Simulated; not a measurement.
`CC[SiH2]S` + `BC[SiH2]Cl` → `S[SiH2]Cl` + `BC[SiH2]CC`  (redistribution)

Program: an electronic-structure code. Geometries: PBE0-D4/def2-TZVP. ΔE: electronic, gas phase. CCSD(T)/CBS adds triple-zeta CCSD(T) − MP2 to the extrapolated MP2 energy (def2 sets, frozen cores). DFT in def2-TZVPP. B3LYP here is the variant with VWN-RPA as its local correlation; programs differ in this. One conformer a species, not always the lowest.

`CC[SiH2]S`:

Z-matrix (Å, degrees):
```
C
C 1 1.527
H 1 1.093 2 111.4
H 1 1.093 2 111.5 3 120.0
H 1 1.093 2 111.4 3 -120.0
Si 2 1.871 1 112.8 3 -60.7
H 2 1.095 1 111.0 3 60.6
H 2 1.096 1 110.5 3 178.1
S 6 2.143 2 113.0 1 178.5
H 6 1.489 2 109.5 1 -58.0
H 6 1.486 2 111.0 1 62.3
H 9 1.344 6 94.7 2 64.1
```

`BC[SiH2]Cl`:

Z-matrix (Å, degrees):
```
C
Si 1 1.876
B 1 1.538 2 109.7
H 1 1.095 2 103.9 3 -122.3
H 1 1.095 2 103.9 3 122.3
Cl 2 2.058 1 108.7 3 -179.9
H 2 1.481 1 111.5 3 -61.8
H 2 1.481 1 111.6 3 61.9
H 3 1.197 1 120.6 2 88.3
H 3 1.197 1 120.7 2 -88.4
```

`S[SiH2]Cl`:

```xyz
6

S    -0.698    0.956    1.227
Si    0.451   -0.179   -0.147
Cl    0.110    0.348   -2.102
H    -1.864    0.382    0.882
H     0.140   -1.621   -0.040
H     1.862    0.115    0.180
```

`BC[SiH2]CC`:

Cartesian coordinates in Å:
```
B -0.058 2.089 -0.697
C 0.266 0.822 -1.487
Si 1.162 -0.350 -0.285
C 0.123 -0.742 1.225
C -1.268 -1.277 0.894
H 0.737 2.983 -0.618
H -1.080 2.181 -0.076
H -0.601 0.248 -1.828
H 0.982 0.953 -2.305
H 1.452 -1.604 -1.037
H 2.460 0.252 0.126
H 0.677 -1.468 1.830
H 0.045 0.163 1.837
H -1.856 -0.540 0.342
H -1.827 -1.528 1.798
H -1.214 -2.181 0.281
```

Task: Is it downhill or uphill in electronic energy at CCSD(T)/CBS, and by how much? (An estimate is asked.)

Result: The calculation gave: Nearly level: ΔE = +1.6 kJ/mol.

Task: What do these levels give: ωB97X-V, B2PLYP, PBE, B3LYP, HF/def2-QZVPP, MP2/CBS(def2)? (An estimate is asked.)

Result: The calculation gave: ωB97X-V 2.1, B2PLYP 3.6, PBE 1.3, B3LYP 4.4, HF/def2-QZVPP 9.8, MP2/CBS(def2) 1.3 kJ/mol.

Largest T1 diagnostic among the species: 0.010.

The D4 term adds −3.9 kJ/mol with B3LYP and −2.3 kJ/mol with PBE0; it sums over pairs of atoms, weighted by their polarisabilities, and B3LYP, whose exchange is more repulsive, gets the larger term. In def2-TZVPP, CCSD(T) changes the Hartree–Fock value by −7.8 kJ/mol (the triples alone add −1.2 kJ/mol) and MP2 changes it by −8.1 kJ/mol.

Wall-clock times of runs on species here (6 to 16 atoms): PBE0-D4/def2-TZVPP single point (4 runs), 1.9 to 4.9 s each; wB97X-V/def2-TZVPP single point (4 runs), 6 to 13 s each; MP2/def2-QZVPP single point (4 runs), 8 to 49 s each; PBE0-D4/def2-TZVP relaxation (4 runs), 18 to 67 s each; CCSD(T)/def2-TZVPP single point (4 runs), 13 s to 21 min each; PBE0-D4/def2-TZVP vibrational analysis (3 runs), 44 s to 2.9 min each. They ran on 2 to 4 threads of Arm Neoverse V1 or Intel Xeon Platinum 8259CL (where recorded). Some hosts were shared, so the times are rough. The program was a development build.
